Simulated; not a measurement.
All-electron atom: Po LXXVII in [He] 2s2 2p4.

Calculated with a radial shooting solver on a logarithmic mesh with Libxc functionals: non-relativistic Kohn-Sham, LB94 model potential, spin-polarised, spherical densities, point nucleus; open shells are filled with parallel spins first (spin-orbit coupling, left out, can overturn this in heavy ions); relativity is left out, which matters for an element this heavy.

Energy parts (hartree):
kinetic: 11880.6691
electron-nucleus: -24220.8268
Hartree: 576.3189
(The LB94 potential has no energy functional, so no total or exchange-correlation energy is given.)

Orbitals (lengths in bohr, moments of r in powers of bohr; r(max) is where P^2 peaks; r(90%) holds 90 % of the orbital's charge):
orbital  occ.  eigenvalue (hartree)  <1/r>   r(max)  r(90%)      <r>
1s down     1             -3355.724  83.57  0.01195  0.0319  0.01797
1s up       1             -3355.376  83.56  0.01195  0.0319  0.01798
2s up       1             -787.2067  20.21  0.06397   0.113  0.07385
2s down     1             -785.0887  20.19  0.06401   0.113  0.07392
2p up       3             -774.9742  20.20  0.04938  0.0997  0.06212
2p down     1             -772.8433  20.20  0.04936  0.0998  0.06215

The highest occupied level is 2p down at -21030 eV. The density falls to 0.001 e/bohr^3 at r = 0.29 bohr.

Cost: the run behind this took 0.04 s of wall time on one thread (processor not recorded).
